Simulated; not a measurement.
`[Cl][Ga-]1([Cl])[O]C=CC=[O+]1` + HCl → `[Cl][Ga]([Cl])[Cl]` + `O=C/C=C\O`  (ligand exchange at a Ga–O bond)

Computed with an electronic-structure code on PBE0-D4/def2-TZVP structures; ΔE is electronic, products minus reactants. CBS: MP2 limit from def2 TZ/QZ plus the TZ coupled-cluster correction, frozen cores. This one scheme is used for every species. Functionals use def2-TZVPP. For Ga outer-core shells are correlated without core-valence functions, which leaves a few kJ/mol of doubt a bond. Scalar relativity is left out up to krypton. One conformer a species, not always the lowest.

`[Cl][Ga-]1([Cl])[O]C=CC=[O+]1`:

```xyz
11

Cl    0.540    3.272    0.537
Ga   -0.662    1.511    0.582
Cl   -2.660    1.563    1.325
O     0.300    0.116    1.460
C     0.707   -0.926    0.864
C     0.544   -1.242   -0.478
C    -0.116   -0.422   -1.383
O    -0.655    0.701   -1.147
H     1.243   -1.638    1.499
H     0.952   -2.176   -0.837
H    -0.193   -0.758   -2.422
```

HCl:

```xyz
2

Cl    0.109   -0.544    0.318
H    -0.109    0.544   -0.318
```

`[Cl][Ga]([Cl])[Cl]`:

Z-matrix (Å, degrees):
```
Ga
Cl 1 2.112
Cl 1 2.112 2 120.0
Cl 1 2.112 2 120.0 3 180.0
```

`O=C/C=C\O`:

Z-matrix (Å, degrees):
```
C
C 1 1.428
O 1 1.235 2 123.3
H 1 1.103 2 117.8 3 -180.0
C 2 1.361 1 118.6 3 0.0
H 2 1.080 1 120.8 3 -180.0
O 5 1.306 2 123.5 1 -0.0
H 5 1.088 2 122.4 1 180.0
H 7 1.010 5 105.2 2 -0.0
```

| level | ΔE (kJ/mol) |
| --- | --- |
| r2SCANh-D4 | 55.1 |
| CCSD(T)/def2-SVP | 61.5 |

**Question.** What does CCSD(T)/CBS give? (Best estimate.)

**Answer.** Computed: +57.6 kJ/mol. The listed levels differ from it by -2.5, 3.9 kJ/mol.

Largest T1 diagnostic among the species: 0.018.

From r2SCAN to r2SCAN0 (25 % exact exchange), in def2-TZVPP and without D4, ΔE moves by +4.2 kJ/mol. Leaving LDA and LC-ωPBE aside and taking each functional with its dispersion term where it has one, the values, not all of them listed here, spread over 29.7 kJ/mol, from PBE-D4 to BHLYP-D4. LDA lies +11.7 kJ/mol from PBE without D4. At CCSD(T), def2-SVP lies +3.9 kJ/mol from the extrapolated value and def2-TZVPP +6.5 kJ/mol.

CCSD(T)/CBS has its own doubt, a few kJ/mol and more with outer-core shells, so smaller differences from it don't rank the levels.

Wall times of runs on species here (2 to 11 atoms): PBE-D4/def2-TZVPP single point (4 runs), 0.25 to 3.2 s each on 2 to 3 threads, plus one NVIDIA H100 GPU for one of the runs; PBE0-D4/def2-TZVPP single point (4 runs), 0.2 to 3.9 s each on 2 to 3 threads, plus one NVIDIA H100 GPU for one of the runs; r2SCANh-D4/def2-TZVPP single point (4 runs), 0.6 to 6 s each on 2 to 3 threads, plus one NVIDIA H100 GPU for one of the runs; PBE0-D4/def2-TZVP vibrational analysis (4 runs), 1.5 s to 3 min each on 2 to 3 threads, plus one NVIDIA H100 GPU for one of the runs. The processor wasn't recorded. Some GPUs were shared, so the times are rough. The program was a development build.
